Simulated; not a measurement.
```yaml
crystal:
  periodic: [false, false, false]
  atoms:
    - {symbol: C, position_ang: [-5.591986, -0.202375, 1.310165]}
    - {symbol: C, position_ang: [-4.088512, -0.259400, 1.589536]}
    - {symbol: C, position_ang: [-3.226751, 0.144193, 0.388133]}
    - {symbol: C, position_ang: [-1.720313, 0.091840, 0.659042]}
    - {symbol: C, position_ang: [-0.857166, 0.495305, -0.540326]}
    - {symbol: C, position_ang: [0.648187, 0.433987, -0.263174]}
    - {symbol: C, position_ang: [1.514639, 0.811030, -1.470745]}
    - {symbol: C, position_ang: [3.025392, 0.832774, -1.194332]}
    - {symbol: C, position_ang: [3.609399, -0.531448, -0.805909]}
    - {symbol: C, position_ang: [5.112818, -0.487140, -0.539663]}
    - {symbol: S, position_ang: [5.891606, -2.092224, -0.115764]}
    - {symbol: Au, position_ang: [4.782593, -2.716262, 1.769283]}
    - {symbol: H, position_ang: [-6.187530, -0.499649, 2.197177]}
    - {symbol: H, position_ang: [-5.909839, 0.821911, 1.021904]}
    - {symbol: H, position_ang: [-5.873066, -0.879803, 0.476296]}
    - {symbol: H, position_ang: [-3.842445, 0.400215, 2.451985]}
    - {symbol: H, position_ang: [-3.806003, -1.287110, 1.911213]}
    - {symbol: H, position_ang: [-3.468397, -0.516391, -0.476044]}
    - {symbol: H, position_ang: [-3.507175, 1.172513, 0.063333]}
    - {symbol: H, position_ang: [-1.478796, 0.750819, 1.524308]}
    - {symbol: H, position_ang: [-1.440503, -0.937017, 0.982307]}
    - {symbol: H, position_ang: [-1.132611, 1.524885, -0.864606]}
    - {symbol: H, position_ang: [-1.098370, -0.163756, -1.405449]}
    - {symbol: H, position_ang: [0.905746, -0.591578, 0.082936]}
    - {symbol: H, position_ang: [0.894010, 1.108249, 0.589466]}
    - {symbol: H, position_ang: [1.202163, 1.813562, -1.838075]}
    - {symbol: H, position_ang: [1.304281, 0.105775, -2.306891]}
    - {symbol: H, position_ang: [3.238982, 1.566903, -0.383985]}
    - {symbol: H, position_ang: [3.554318, 1.214554, -2.095612]}
    - {symbol: H, position_ang: [3.113226, -0.913633, 0.114016]}
    - {symbol: H, position_ang: [3.398370, -1.281768, -1.598886]}
    - {symbol: H, position_ang: [5.668404, -0.199560, -1.462521]}
    - {symbol: H, position_ang: [5.365349, 0.270588, 0.230865]}
basis:
  gaussian: {orbitals: def2-TZVP}
magnetization: {spin_polarized: true, initial_magnetization: 2}
hamiltonian: {xc: pbe0, dispersion: d4}
scf: {omitted_lower_state_checks: [starts]}
output: {orbitals: {seedname: orbitals}}
```

```sh
$ dft run in.yaml --threads 4 --pin off --events-out ev --progress --plain --max-ram 6963MiB
```

Does this run fit into the memory that it is given?

No. It has 513 basis functions, and the program plans for 8 GiB where 7 GiB are given.

The PBE0-D4/def2-TZVP single point behind this (33 atoms in its input) lasted 10 s of wall time on 4 threads of Arm Neoverse V2. The host was shared, so the time is rough. The program was a development build.
